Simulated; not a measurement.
PBE against PBE0 for [Ti(OH)3]+ (SMILES [OH][Ti+]([OH])[OH]). Each level is taken at its own relaxed geometries (where no basis is named, def2-TZVP; DFT functionals carry a dispersion term only where D3 is named).

The structure compared is the lowest at PBE0 among those that both levels reach and that pass the checks made (modes over 15 cm⁻¹, clear bonding, no singlet with degenerate open orbitals and, where defined, T1 under 0.022 for singlets or 0.03 for open shells and <S²> within 0.1 of the pure value). Its geometry at PBE0:

```xyz
7

Ti     0.1536     0.3674     0.2272
O      1.5273    -0.0676    -0.7255
H      2.2531    -0.6527    -0.9724
O     -0.2400    -0.7147     1.5149
H     -0.8579    -1.2236     2.0528
O     -1.1890     1.0171    -0.6441
H     -1.6471     1.2741    -1.4530
```
Charge +1, spin multiplicity 1.

| quantity | PBE | r2SCAN | B3LYP (VWN5) | PBE0 | PBE − PBE0 |
|---|---|---|---|---|---|
| mean O–H bond of the singlet (Å) | 0.976 | 0.968 | 0.968 | 0.964 | +0.012 |
| mean O–Ti bond of the singlet (Å) | 1.750 | 1.739 | 1.740 | 1.727 | +0.022 |
| highest mode of the singlet (cm⁻¹) | 3699 | 3795 | 3797 | 3858 | -159 |
| harmonic zero-point energy of the singlet (kcal/mol) | 23.84 | 24.40 | 24.32 | 24.67 | -0.84 |

From some starts the two end differently, for example:
- multiplicity 3: PBE gives same bonds, trigonal planar (C3v minimum); PBE0 gives same bonds, pyramidal, angles summing to 349° (Cs minimum, +70.2 kcal/mol above the structure compared).

Open shells are unrestricted. Singlets are unrestricted at PBE, r2SCAN, B3LYP (VWN5), PBE0. Only some starts were tried; other isomers or loose complexes may lie lower. Modes are matched by rank, not by symmetry. The multiplicity alone is fixed; the levels may sit in different spatial states. 

PBE0 is itself an approximate functional, so these are differences between two approximations. Differences are taken before rounding.
Like structures have the same bonds, angles within 12° and torsions within 30°; open shells and d-metal species must also agree within 0.045 Å and 12 % in the top mode, and such a diatomic may not be both longer by over 0.015 Å and stiffer by over 3 % at one level, to screen out the grossest mismatches of electronic state.
Bonds are judged by distance (1.2 times the sum of covalent radii, 1.32 for bridging hydrogen, 1.5 where pieces are held stiffly; atoms across a flat four-ring of two O, N, S or halogen bridges, and doubly bridged s-block atoms, are not joined).
